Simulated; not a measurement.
def2 core potentials replace the inner electrons of Sn.

Cartesian coordinates (Å):
```xyz
28

C      2.9536    -0.8895     0.2392
N      1.5880    -0.9129    -0.2039
C      1.2989    -1.9702    -1.1321
Sn     0.0904    -0.1799     1.0711
N      0.0220     1.8030     0.3849
C      1.1086     2.3428    -0.3834
C     -0.6822     2.7853     1.1607
N     -1.5896    -0.9292     0.0608
C     -2.1171    -2.2097     0.4402
C     -2.5748    -0.0332    -0.4763
H      3.1263    -0.0613     0.9460
H      3.6368    -0.7351    -0.6200
H      3.2808    -1.8267     0.7380
H      0.2455    -1.9173    -1.4439
H      1.4891    -2.9874    -0.7266
H      1.9345    -1.8703    -2.0349
H      1.8890     2.8409     0.2320
H      1.5898     1.5428    -0.9652
H      0.7325     3.1095    -1.0906
H     -0.0407     3.3300     1.8862
H     -1.1304     3.5531     0.4984
H     -1.5064     2.3240     1.7294
H     -2.5486    -2.7272    -0.4401
H     -2.9241    -2.1559     1.2017
H     -1.3242    -2.8601     0.8443
H     -2.1000     0.9164    -0.7642
H     -3.4051     0.1940     0.2269
H     -3.0425    -0.4761    -1.3787
```
Charge 0, spin multiplicity 2.

Problem. Predict the dipole moment, total energy and highest occupied spin orbital from CAM-B3LYP-D3(BJ)/def2-SVP // PBE0-D3(BJ)/def2-SVP run with an electronic-structure code.

Solution. 
```
Quantity                              Value
-----------------------------  ------------
dipole moment                        0.48 D
total energy                   -16801.73 eV
highest occupied spin orbital      -6.50 eV
```
